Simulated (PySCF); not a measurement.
cis-[VF2(CN)4]3- holds V(III), d2, at total charge -3. The structure is a PBE0-D3(BJ)/def2-SVP, IEF-PCM water geometry optimised for multiplicity 3; coordination octahedral, point group C2v, metal–donor distances 1.84–2.19 Å.

Method (PySCF 2.14, density fitting): CASSCF(2,5) with orbitals averaged over all microstates of the shell, strongly contracted NEVPT2 on the averaged canonical orbitals; basis x2c-TZVPall on the metal, x2c-SVPall elsewhere; spin-free X2C; IEF-PCM water; spin-orbit coupling by state interaction with the mean-field operator over all roots.

CASSCF energies above the lowest CASSCF root:

```
          state  CASSCF / cm⁻¹
3B2 (from 3T1g)              0
3B1 (from 3T1g)           2552
3A2 (from 3T1g)           3075
1A1 (from 1T2g)          12877
 1B2 (from 1Eg)          13245
1B1 (from 1T2g)          15691
1A2 (from 1T2g)          16402
 1A1 (from 1Eg)          16938
3A2 (from 3T2g)          18352
3B1 (from 3T2g)          18565
3A1 (from 3T2g)          19553
3B1 (from 3T1g)          29402
3A2 (from 3T1g)          29876
1A1 (from 1A1g)          30625
            1B1          32248
1A2 (from 1T2g)          32809
1A1 (from 1T2g)          34262
3B2 (from 3T1g)          34638
1A2 (from 1T1g)          35608
            1B1          36075
3B2 (from 3A2g)          37664
1B2 (from 1T1g)          40753
```

Problem. How does dynamic correlation (SC-NEVPT2) move these states?

Solution. 
| state | NEVPT2 / cm⁻¹ | shift / cm⁻¹ |
| --- | --- | --- |
| 3B2 (from 3T1g) | 0 | 0 |
| 3B1 (from 3T1g) | 3392 | +840 |
| 3A2 (from 3T1g) | 4271 | +1196 |
| 1A1 (from 1T2g) | 10821 | -2056 |
| 1B2 (from 1Eg) | 11135 | -2110 |
| 1B1 (from 1T2g) | 14500 | -1191 |
| 1A2 (from 1T2g) | 15541 | -861 |
| 1A1 (from 1Eg) | 15669 | -1269 |
| 3A2 (from 3T2g) | 21476 | +3124 |
| 3B1 (from 3T2g) | 21664 | +3098 |
| 3A1 (from 3T2g) | 23107 | +3554 |
| 3B1 (from 3T1g) | 29358 | -44 |
| 3A2 (from 3T1g) | 29726 | -150 |
| 1A1 (from 1A1g) | 28204 | -2421 |
| 1B1 | 32649 | +401 |
| 1A2 (from 1T2g) | 33453 | +644 |
| 1A1 (from 1T2g) | 35585 | +1323 |
| 3B2 (from 3T1g) | 35860 | +1221 |
| 1A2 (from 1T1g) | 36258 | +649 |
| 1B1 | 37005 | +930 |
| 3B2 (from 3A2g) | 43344 | +5680 |
| 1B2 (from 1T1g) | 42525 | +1772 |

NEVPT2 lifts 3A2 (from 3T1g) from 3075 to 4271 cm⁻¹; on the d shell alone such lifts tend to overshoot. NEVPT2 on the d shell alone tends to put d–d bands too high for such charged or covalently bound ions.

The PySCF run behind this (11 atoms in its input) took 17 s (wall time) on one thread of Arm Neoverse V2, with a peak memory of 0.85 GiB. The host was shared, so the time is rough.
